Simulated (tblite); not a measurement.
Compound: C₅H₁₂GeO₂.
Numbering: `[CH3:1][C@@H:2]([CH2:3][GeH3:4])[CH2:5][O:6][CH:7]=[O:8]` (hydrogens: H9, H10, H11 on C1; H12 on C2; H13, H14 on C3; H15, H16, H17 on Ge4; H18, H19 on C5; H20 on C7)

Computed with GFN2-xTB (tblite), gas phase: L-BFGS steps from a force-field or distance-geometry start until the largest atomic force falls under 0.01 eV/Å.

Step 30: E = -731.2590 eV
```
atom  x, y, z in Å  |  force x, y, z in eV/Å
C1      0.0320    2.2170   -0.1091   -0.002  -0.023   0.020
C2     -0.3274    0.8210    0.4082   -0.068  -0.040   0.005
C3     -1.3858    0.1530   -0.4653   -0.065  -0.025  -0.036
Ge4    -1.8459   -1.7074    0.0194    0.010   0.059  -0.055
C5      0.9182   -0.0528    0.4748   -0.038   0.034   0.030
O6      1.4163   -0.2341   -0.8519   -0.012  -0.036   0.039
C7      2.5188   -0.9443   -0.9610    0.007   0.001   0.011
O8      3.1262   -1.4489   -0.0638    0.075  -0.043  -0.006
H9      1.0071    2.5125    0.2661    0.035   0.076   0.056
H10    -0.6919    2.9609    0.2098   -0.099  -0.037  -0.001
H11     0.0737    2.2246   -1.1940    0.032  -0.042  -0.047
H12    -0.7088    0.9006    1.4323    0.016   0.013   0.012
H13    -1.0421    0.1340   -1.5004    0.055   0.038  -0.023
H14    -2.3003    0.7467   -0.4602   -0.017   0.089   0.076
H15    -3.2088   -2.0172   -0.5186    0.032  -0.054   0.016
H16    -0.8925   -2.6914   -0.5803   -0.026  -0.012   0.034
H17    -1.8785   -1.9429    1.4973   -0.007   0.020  -0.005
H18     0.6870   -1.0340    0.9132    0.006   0.024  -0.061
H19     1.6919    0.4130    1.0955    0.049  -0.014  -0.051
H20     2.8057   -0.9996   -2.0248    0.016  -0.028  -0.014
```

Step 31: E = -731.2619 eV
```
atom  x, y, z in Å  |  force x, y, z in eV/Å
C1      0.0288    2.2156   -0.1090    0.008  -0.049   0.044
C2     -0.3270    0.8183    0.4107   -0.074  -0.016  -0.023
C3     -1.3859    0.1536   -0.4667   -0.052   0.002  -0.022
Ge4    -1.8474   -1.7051    0.0169    0.022   0.084  -0.058
C5      0.9196   -0.0552    0.4753   -0.066   0.042   0.055
O6      1.4144   -0.2390   -0.8527    0.017  -0.043   0.088
C7      2.5194   -0.9456   -0.9626    0.028  -0.027  -0.003
O8      3.1324   -1.4504   -0.0692    0.038  -0.011   0.002
H9      0.9990    2.5205    0.2730    0.029   0.056   0.039
H10    -0.7011    2.9573    0.2047   -0.088  -0.065  -0.043
H11     0.0786    2.2109   -1.1945    0.026   0.004  -0.002
H12    -0.7101    0.8959    1.4350    0.029   0.013  -0.011
H13    -1.0429    0.1391   -1.5028    0.049   0.036   0.003
H14    -2.2985    0.7508   -0.4573   -0.013   0.077   0.066
H15    -3.2096   -2.0129   -0.5216    0.030  -0.068   0.018
H16    -0.8874   -2.6848   -0.5743   -0.022  -0.037   0.011
H17    -1.8732   -1.9328    1.4942   -0.026   0.010   0.024
H18     0.6874   -1.0347    0.9179    0.013   0.024  -0.080
H19     1.6933    0.4108    1.0968    0.048  -0.013  -0.079
H20     2.8052   -1.0016   -2.0266    0.005  -0.017  -0.028
```

**Question.** Estimate the geometry and energy of step 32. (The exact step hangs on the optimiser's Hessian estimate; all steps are aligned on step 31, rigid shifts and turns removed.)

**Answer.** E = -731.2647 eV, largest force 0.139 eV/Å
```
atom  x, y, z in Å  |  force x, y, z in eV/Å
C1      0.0248    2.2139   -0.1085    0.015  -0.045   0.044
C2     -0.3275    0.8153    0.4120   -0.045   0.015  -0.039
C3     -1.3879    0.1552   -0.4687   -0.028   0.048  -0.004
Ge4    -1.8489   -1.7011    0.0130    0.025   0.072  -0.034
C5      0.9204   -0.0570    0.4750   -0.059   0.027   0.049
O6      1.4149   -0.2447   -0.8529    0.044  -0.044   0.095
C7      2.5224   -0.9483   -0.9626    0.042  -0.052  -0.007
O8      3.1394   -1.4538   -0.0717   -0.004   0.024   0.002
H9      0.9917    2.5296    0.2772   -0.006   0.020   0.019
H10    -0.7118    2.9521    0.2024   -0.061  -0.092  -0.084
H11     0.0790    2.1996   -1.1955    0.024   0.047   0.060
H12    -0.7095    0.8906    1.4372    0.029   0.012  -0.027
H13    -1.0451    0.1464   -1.5058    0.030   0.036   0.031
H14    -2.2978    0.7573   -0.4505   -0.005   0.053   0.041
H15    -3.2104   -2.0110   -0.5236    0.026  -0.075   0.017
H16    -0.8838   -2.6790   -0.5687   -0.017  -0.054  -0.012
H17    -1.8683   -1.9220    1.4910   -0.041   0.007   0.032
H18     0.6882   -1.0353    0.9188    0.009   0.008  -0.071
H19     1.6957    0.4081    1.0955    0.036  -0.004  -0.085
H20     2.8092   -1.0054   -2.0266   -0.014  -0.004  -0.027
```

The energy changes by -0.0028 eV. The first-order estimate −F·Δx gives -0.0039 eV and the mean of the old and new forces, exact on a quadratic surface, -0.0028 eV. The step makes an angle of 69° with the force vector and moves no atom by more than 0.012 Å.

What follows is the cost of the whole relaxation. The run took 0.87 s wall on one thread of an Arm Neoverse V1, shared host with 32 logical CPUs at a one-minute load of 27.
